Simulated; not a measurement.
Reactions of `CB[SiH]1C[SiH2]1`.

Calculated with an electronic-structure code (gas phase, PBE0-D4/def2-TZVP geometries, no zero-point term in ΔE). CBS: MP2 limit from def2 TZ/QZ plus the TZ coupled-cluster correction, frozen cores. This one scheme is used for every species. DFT in def2-TZVPP. One conformer a species, not always the lowest. Close contacts that the SMILES don't draw, and that count in the energies: H···Si 1.64 Å in `OC[SiH]1C[SiH2]1`.

```
                                                                     reaction  CCSD/CBS(def2) (kJ/mol)  PBE-D4 (kJ/mol)  CCSD(T)/CBS(def2) (kJ/mol)
`CB[SiH]1C[SiH2]1` + `O[SiH2][SiH3]` → `CB[SiH](O)[SiH3]` + `C1[SiH2][SiH2]1`                       43               64                          54
                     `CB[SiH]1C[SiH2]1` + `CCO` → `CBOCC` + `C1[SiH2][SiH2]1`                     -130              -94                        -118
       `CB[SiH]1C[SiH2]1` + `N[SiH](O)F` → `CBO[SiH](N)F` + `C1[SiH2][SiH2]1`                     -116              -77                        -102
                     `CB[SiH]1C[SiH2]1` + `CSC` → `CBCSC` + `C1[SiH2][SiH2]1`                       15               48                          27
                       `CB[SiH]1C[SiH2]1` + CH₃OH → `OC[SiH]1C[SiH2]1` + `BC`                       73               91                          81
       `CB[SiH]1C[SiH2]1` + `O[SiH](O)F` → `CBO[SiH](O)F` + `C1[SiH2][SiH2]1`                     -116              -76                        -103
```

Largest T1 diagnostic: 0.014, for `OC[SiH]1C[SiH2]1`.

Wall-clock times of runs on species here (6 to 14 atoms): PBE0-D4/def2-TZVPP single point (15 runs), 1.2 to 4.7 s each on 2 to 4 threads, plus one NVIDIA H100 GPU for one of the runs; PBE0-D4/def2-TZVP vibrational analysis (10 runs), 29 s to 5 min each on 2 to 4 threads. They ran on various AMD EPYC and Arm Neoverse processors (where recorded). Some hosts and some GPUs were shared, and the program was a development build.
